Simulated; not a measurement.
All-electron atom: Bh in [Hg] 5f14 6p5.5 6d5 7s2 7d0.5 (fractional occupations, a model configuration). All-electron calculation, scalar-relativistic Kohn-Sham, MS2 meta-GGA, spin-polarised, spherical densities, finite nucleus; open shells are filled with parallel spins first (spin-orbit coupling, left out, can overturn this in heavy ions); meta-GGA in the generalised Kohn-Sham scheme; Fermi nuclear charge, rms radius 5.97 fm (estimated from 0.836 A^(1/3) + 0.57 fm). Program: a radial shooting solver on a logarithmic mesh with Libxc functionals.

Normalised radial functions P(r) = r R(r), r in bohr:

r,7d up
0.0008151,0.0000
0.001168,0.0000
0.001688,0.0000
0.002439,0.0000
0.003524,0.0000
0.005091,0.0001
0.007298,0.0002
0.01054,0.0004
0.01523,0.0010
0.02201,0.0022
0.03155,0.0044
0.04558,0.0075
0.06586,0.0097
0.09516,0.0072
0.1375,-0.0029
0.1971,-0.0128
0.2847,-0.0068
0.4114,0.0137
0.5944,0.0175
0.852,-0.0081
1.231,-0.0356
1.779,-0.0359
2.57,-0.0063
3.713,0.0413
5.322,0.0962
7.689,0.1654
11.11,0.2586
16.05,0.2786
23.01,0.1414
33.24,0.0290
48.03,0.0019

7d up: eigenvalue -0.459 eV, 4 radial nodes at r = 0.126, 0.324, 0.778, 2.71 bohr, <r> = 15.1 bohr, 90 % of the charge inside 21.7 bohr.

Time and hardware: the calculation behind this took 0.64 s of wall time on one thread (processor not recorded).
